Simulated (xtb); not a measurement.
C₂H₄FNOSi, SMILES O=C=N[SiH2]CF. All values are semi-empirical tight-binding results from xtb (GFN2-xTB unless named), good for trends rather than for accurate numbers. Coordinates come from a GFN2-xTB optimisation. The structure was generated by enumeration, and PubChem lists no compound with its InChIKey, so it may never have been made. Other conformers were not sampled.

Optimised geometry:

Bond lengths (Å): O1–C2 1.153, C2–N3 1.190, N3–Si4 1.717, Si4–C5 1.919, Si4–H7 1.458, Si4–H8 1.459, C5–F6 1.382, C5–H9 1.093, C5–H10 1.093. Angles (°): O1–C2–N3 175.2, C2–N3–Si4 156.4, N3–Si4–C5 107.9, N3–Si4–H7 104.7, N3–Si4–H8 109.2, C5–Si4–H7 109.1, C5–Si4–H8 109.7, H7–Si4–H8 115.9, Si4–C5–F6 110.1, Si4–C5–H9 112.8, Si4–C5–H10 112.8, F6–C5–H9 106.3, F6–C5–H10 106.2, H9–C5–H10 108.4.
Charge 0, spin multiplicity 1.

**Question.** Estimate the properties. (An estimate is asked for; the answer gives what the named calculation found.)

**Answer.** 
| Property | Value |
|---|---|
| orbital gap | 5.20 eV |
| dipole moment | 3.51 D |
| zero-point energy | 36.8 kcal/mol |
| G − E(el) at 298.15 K (modified RRHO) | 16.1 kcal/mol |
| static polarisability (D4 model) | 63.1 bohr³ |
| solvation energy, GFN2-xTB/ALPB(water) | -2.2 kcal/mol |
| solvation energy, GFN2-xTB/ALPB(ether) | -4.7 kcal/mol |

**Question.** Give the atomic charges and the Wiberg bond orders between heavy atoms. (The exact figures need the calculation; the answer reports its results.)

**Answer.** charges (e) O1 -0.26, C2 0.33, N3 -0.28, Si4 0.50, C5 0.00, F6 -0.27, H7 -0.06, H8 -0.05, H9 0.04, H10 0.04. Bond orders O1–C2 1.92, O1–N3 0.35, C2–N3 1.99, N3–Si4 1.00, Si4–C5 0.84, C5–F6 0.94.
